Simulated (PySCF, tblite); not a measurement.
Species: C5H10ClFSi.
Structure used (GFN2-xTB), in Å, numbered top down from 1:
```
atom  x, y, z in Å
C1     2.9963   -0.3913   -0.4036
C2     2.0965    0.3995    0.1607
Si3    0.4571    0.8814   -0.6217
C4    -0.9210    0.1676    0.5279
C5    -0.8278   -1.3359    0.7043
Cl6   -0.6998    0.9500    2.1343
C7    -2.3103    0.5741    0.0669
F8    -2.4976    0.1741   -1.2348
H9     3.9263   -0.6499    0.0798
H10    2.8406   -0.8185   -1.3808
H11    2.3116    0.8020    1.1437
H12    0.2818    2.3361   -0.6287
H13    0.2880    0.2893   -1.9476
H14    0.1637   -1.6216    1.0479
H15   -1.5635   -1.6966    1.4229
H16   -1.0161   -1.8132   -0.2555
H17   -2.4356    1.6607    0.0844
H18   -3.0989    0.0984    0.6616
```

Computed, not measured: PBE0/pcSseg-1 in PySCF (dipole) on a GFN2-xTB geometry, gas phase.

Take the most abundant isotopes and a rigid rotor. The values belong to one conformer with, in the numbering `[CH2:1]=[CH:2][SiH2:3][C@@:4]([CH3:5])([Cl:6])[CH2:7][F:8]`, C1–C2–Si3–C4 117°, C2–Si3–C4–C5 -58°, Si3–C4–C7–F8 56°.

Problem. Give the principal moments of inertia and the rotational constants in GHz.

Solution. Ia = 288.93, Ib = 500.92, Ic = 632.12 u·Å²; 505379 MHz·u·Å²/I gives 1749, 1009 and 799.5 MHz, that is A = 1.7491, B = 1.0089, C = 0.7995 GHz.

Problem. Classify the top.

Solution. An asymmetric top; Ray's κ = -0.559.

Problem. What does the inertial defect say?

Solution. Not planar: Δ = Ic − Ia − Ib = -157.73 u·Å². For a rigid frame Δ = −2 Σ m c², so Σ m c² = 78.87 u·Å² lies off the ab plane: 21.45 from hydrogen and 57.42 from heavier atoms. The atom farthest from that plane is 2.26 Å away.

Problem. Give the other two planar moments, Paa and Pbb, and the rms extents of the mass along the axes.

Solution. Paa = Σ m a² = (Ib + Ic − Ia)/2 = 422.05 and Pbb = Σ m b² = (Ia + Ic − Ib)/2 = 210.07 u·Å². With the mass M = 152.02 u, the rms extents √(P/M) along a, b and c are 1.67, 1.18, 0.72 Å.

Problem. List the rotational levels J(Ka,Kc) to J = 4 (cm⁻¹).

Solution. Above 0(0,0):
J = 1: 1(0,1) 0.0603, 1(1,1) 0.0850, 1(1,0) 0.0920
J = 2: 2(0,2) 0.1797, 2(1,2) 0.1987, 2(1,1) 0.2196, 2(2,1) 0.2937, 2(2,0) 0.2950
J = 3: 3(0,3) 0.3558, 3(1,3) 0.3684, 3(1,2) 0.4102, 3(2,2) 0.4747, 3(2,1) 0.4808, 3(3,1) 0.6163, 3(3,0) 0.6165
J = 4: 4(0,4) 0.5862, 4(1,4) 0.5936, 4(1,3) 0.6624, 4(2,3) 0.7149, 4(2,2) 0.7319, 4(3,2) 0.8598, 4(3,1) 0.8608, 4(4,1) 1.0552, 4(4,0) 1.0552

Problem. Predict some low-J microwave lines.

Solution. The dipole components are |μa| = 0.79 D, |μb| = 0.12 D, |μc| = 0.74 D. Intensities carry the squares of the components, which stand as 1.00 : 0.02 : 0.88 (a : b : c). Some lines, for components of 0.1 D or more:

```tsv
type	branch	J(Ka,Kc)	MHz	lower level (cm⁻¹)
c	Q	2(1,2) ← 2(0,2)	569	0.180
a	Q	2(1,1) ← 2(1,2)	628	0.199
c	Q	1(1,1) ← 1(0,1)	740	0.060
b	Q	1(1,0) ← 1(0,1)	950	0.060
a	R	1(0,1) ← 0(0,0)	1808	0.000
c	Q	2(2,1) ← 2(1,1)	2221	0.220
b	R	1(1,1) ← 0(0,0)	2549	0.000
c	R	1(1,0) ← 0(0,0)	2758	0.000
b	R	2(0,2) ← 1(1,1)	2838	0.085
b	Q	2(2,1) ← 2(1,2)	2849	0.199
a	R	2(1,2) ← 1(1,1)	3407	0.085
a	R	2(0,2) ← 1(0,1)	3578	0.060
b	R	2(1,2) ← 1(0,1)	4148	0.060
c	R	2(1,1) ← 1(0,1)	4776	0.060
b	R	2(2,1) ← 1(1,0)	6047	0.092
c	R	2(2,0) ← 1(1,0)	6085	0.092
c	R	2(2,1) ← 1(1,1)	6256	0.085
b	R	2(2,0) ← 1(1,1)	6295	0.085
```

Problem. Estimate the classical rotational partition function at 25 K, 100 K and 200 K.

Solution. Point group C1, symmetry number σ = 1; q = (√π/σ)·√((kT/h)³/(ABC)), k/h = 20836.6 MHz/K: 17700 at 25 K, 142000 at 100 K, 401000 at 200 K.

Its GFN2-xTB frequencies are all real (lowest 24 cm⁻¹). Constants of a rigid frame at the computed geometry: no zero-point averaging, no centrifugal distortion. A rigid rotor knows nothing of internal rotation, which can split or shift real lines. Quadrupole hyperfine structure (35Cl) is left out.

Wall time with 18 atoms in the input: PBE0/pcSseg-1 NMR shielding in PySCF, 33 s, on one thread of Arm Neoverse V1. Time covers all that its run computed. The hosts were shared, so the times are rough.
